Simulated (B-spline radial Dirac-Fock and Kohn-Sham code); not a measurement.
**The N4-O23O23 Auger spectrum of Lr**

System: the free lawrencium atom in the configuration [Rn] 5f12 6d2 7s2 7p1 (an excited configuration).

Calculated with a radial B-spline solver, using Dirac-Fock energy differences between relaxed states, corrected for Breit and QED terms. The two-hole levels come from diagonalising the Coulomb interaction among the jj configurations; intensities are independent-particle Coulomb rates. Kinetic energies are from the vacuum level. Correlation energy is missing from these numbers. Open outer shells are spectators and are not coupled to the holes.

```csv
kinetic energy (eV),J,leading jj holes (weight),leading LS term (weight)
291.5,0,O2O2 (1.00),³P0 (0.64)
410.7,2,O2O3 (1.00),¹D2 (0.68)
413.9,1,O2O3 (1.00),³P1 (1.00)
523.8,0,O3O3 (1.00),¹S0 (0.64)
530.4,2,O3O3 (1.00),³P2 (0.68)
```

The intensity is shared as follows: 410.7 eV 55.9 %, 291.5 eV 25.7 %, 530.4 eV 14.4 %, 413.9 eV 2.3 %, 523.8 eV 1.6 %.

The strongest line, by its leading LS label ¹D2, lies at 410.7 eV. The mean weight of the leading component is 1.00 in jj and 0.73 in LS coupling, so jj labels describe these levels better.
